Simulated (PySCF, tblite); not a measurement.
Isomers of C2H7OSSi (doublet state). Computed values, GFN2-xTB/tblite, gas phase, harmonic and unscaled. Against measured fundamentals such values can be off by several per cent, at times by over 20. Modes of hydrogen on silicon and sulfur can be 10 to 20 % off. One conformer each. Open shells enter through the occupations alone, without spin polarisation, and single modes of such species can be off by tens of per cent.

Electronic energies: B3LYP/pcH-1 single points on the GFN2-xTB geometries (PySCF, gas phase).

```csv
SMILES,"electronic energy, lowest = 0 (kcal/mol)"
[SiH2]OCCS,0.0
[SiH3]O[CH]CS,2.9
[SiH3]OC[CH]S,4.5
C[C](O)S[SiH3],5.3
```

How do GFN2-xTB zero-point energies change the relative energies?

| SMILES | ZPE (kcal/mol) | of it from modes above 1550 cm⁻¹ | electronic (kcal/mol) | with ZPE, lowest = 0 (kcal/mol) | lowest mode (cm⁻¹) | rings |
| --- | --- | --- | --- | --- | --- | --- |
| [SiH2]OCCS | 52.0 | 27.0 | 0.0 | 0.2 | 17i | 0 |
| [SiH3]O[CH]CS | 48.9 | 26.4 | 2.9 | 0.0 | 44 | 0 |
| [SiH3]OC[CH]S | 49.1 | 25.7 | 4.5 | 1.8 | 38 | 0 |
| C[C](O)S[SiH3] | 50.8 | 27.7 | 5.3 | 4.3 | 53 | 0 |

The zero-point energies span 3.1 kcal/mol, from `[SiH3]O[CH]CS` to `[SiH2]OCCS`. Slightly imaginary modes are left out of the zero-point energy: `[SiH2]OCCS` 17.0i cm⁻¹. With it `[SiH3]O[CH]CS` becomes the lowest.

And how do the electronic energies of GFN2-xTB itself compare?

`[SiH2]OCCS` 3.7; `[SiH3]O[CH]CS` 0.0; `[SiH3]OC[CH]S` 2.1; `C[C](O)S[SiH3]` 11.6 kcal/mol, lowest = 0. Against the energies above, taken from the same isomer `[SiH2]OCCS`, the largest difference is 6.6 kcal/mol.

What do entropy and thermal enthalpy add at 298.15 K and 1 bar (rigid rotor, harmonic oscillator, one conformer each)?

```json
{"SMILES": "[SiH3]O[CH]CS", "point group": "C1", "symmetry number": "1", "S (cal/(mol K))": "91.7", "H − H(0) (kcal/mol)": "5.86", "ZPE + H − H(0) − TS (kcal/mol)": "27.4"}
{"SMILES": "[SiH3]OC[CH]S", "point group": "C1", "symmetry number": "1", "S (cal/(mol K))": "90.6", "H − H(0) (kcal/mol)": "5.67", "ZPE + H − H(0) − TS (kcal/mol)": "27.8"}
{"SMILES": "C[C](O)S[SiH3]", "point group": "C1", "symmetry number": "1", "S (cal/(mol K))": "89.7", "H − H(0) (kcal/mol)": "5.82", "ZPE + H − H(0) − TS (kcal/mol)": "29.9"}
```

S holds R ln(2S + 1) for the spin.

Not tabulated: `[SiH2]OCCS` (lowest mode only 17i cm⁻¹).

Wall times with 12 atoms in the input: PySCF (4 runs), 32 to 40 s each. They ran on one thread of Arm Neoverse V1 or Arm Neoverse V2. Each time covers all that its run computed. The hosts were shared with other jobs, which can slow a run.
